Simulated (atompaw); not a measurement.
# Building the PAW (atompaw) potential for vanadium (V) (PBE, scalar-relativistic).

atompaw 4.2.0.5 was run on this input:

```
V 23
GGA-PBE scalarrelativistic loggrid 1500 logderivrange -5 5 251
4 4 3 0 0 0
4 1 0
3 2 3
0 0 0
c
c
c
v
c
v
v
v
2
2.90 2.35 2.50 2.80
y
1.7
n
n
y
2.55
n
custom rrkj vanderbiltortho besselshape
3 0 troulliermartins
2.90
2.90
1.50
2.90
1.95
1.95
PWSCFOUT
UPFDX 0.0125d0 UPFXMIN -7.d0 UPFZMESH 23.d0
END
```

Command:

```bash
atompaw < V.input > V.log
```

Output (summary file):

```
Completed calculations for V (AE)

 Exchange-correlation type: GGA, Perdew-Burke-Ernzerhof

 Radial integration grid is logarithmic
 r0 =   3.5730895E-04 h =   8.2181060E-03   n =      1500 rmax =   8.0000000E+01

 Scalar relativistic calculation

 AEatom converged in  36 iterations
   nz     =  23.00
   delta  =       8.065707617277E-17

 All Electron Orbital energies:
  n  l      occupancy      energy
  1  0      2.0000000E+00 -3.9429617E+02
  2  0      2.0000000E+00 -4.4293241E+01
  3  0      2.0000000E+00 -5.1622107E+00
  4  0      2.0000000E+00 -3.4560820E-01
  2  1      6.0000000E+00 -3.6981453E+01
  3  1      6.0000000E+00 -3.2369729E+00
  4  1      0.0000000E+00 -1.0612241E-01
  3  2      3.0000000E+00 -3.7959068E-01

 Total energy
   Total                    :    -1898.01046936665171

 ---
 Completed calculations for V (SC)

 Exchange-correlation type: GGA, Perdew-Burke-Ernzerhof

 Radial integration grid is logarithmic
 r0 =   3.5730895E-04 h =   8.2181060E-03   n =      1500 rmax =   8.0000000E+01

 Scalar relativistic calculation

 SCatom converged in   1 iterations
   nz     =  23.00
   delta  =       8.398328083043E-18

 Valence Electron Orbital energies:
  n  l      occupancy      energy
   4  0      2.0000000E+00 -3.4560820E-01
   3  1      6.0000000E+00 -3.2369729E+00
   4  1      0.0000000E+00 -1.0612241E-01
   3  2      3.0000000E+00 -3.7959068E-01

 Total energy
   Total                    :    -1898.01046936667876
   Valence                  :     -170.10631155455712

 PAW parameters:
       lmax =            2
         rc =    2.9154140434121407
        irc =         1097
   rc_shape =    2.3544611682383239
    rc_vloc =    2.5144809537470882
    rc_core =    2.8211238361903268
   Vloc: Norm-conserving Troullier-Martins with l= 3;e=   0.0000E+00
   Projector type: RRKJ pseudization + Vanderbilt ortho.
   Bessel compensation charge shape zeroed at   2.3545E+00

 Number of basis functions     6
 No.   n  nodes  l      Energy         Cp coeff         Occ
  1    4    3    0   -0.3456082E+00  0.2536244E+02  0.2000000E+01
  2  999    4    0    0.1700000E+01  0.4492591E+00  0.0000000E+00
  3    3    1    1   -0.3236973E+01 -0.4973039E+00  0.6000000E+01
  4    4    2    1   -0.1061224E+00  0.1057397E+02  0.0000000E+00
  5    3    0    2   -0.3795907E+00 -0.2585818E+01  0.3000000E+01
  6  999    1    2    0.2550000E+01  0.2234831E+01  0.0000000E+00

 Eigenvalues of overlap operator (in the basis of projectors):
    1        5.09885584E-02
    2        6.10004263E-01
    3        1.65396482E+00
    4        2.21242321E+01
    5        1.03789917E+02
    6        1.57343899E+02

 Orbital leakage outside PAW augmentation regions
   orb  is_core?  %out_of_sphere
   1 0    T           0.00
   2 0    T           0.00
   3 0    T           0.02
   4 0    F          58.58
   2 1    T           0.00
   3 1    F           0.12
   4 1    F          83.08
   3 2    F           6.65

 Summary of PAW energies
   Total valence energy     :   -170.10631374290807
   Smooth energy            :     23.04748206470303
   One center               :   -193.15379580761109
   Smooth kinetic           :     33.65959571460024
   Vloc energy              :     -5.11548618870629
   Smooth exch-corr         :     -9.09793416878851
   One-center xc            :    -81.12386477688466
```

The run took about 3 s on one core of a shared server CPU.
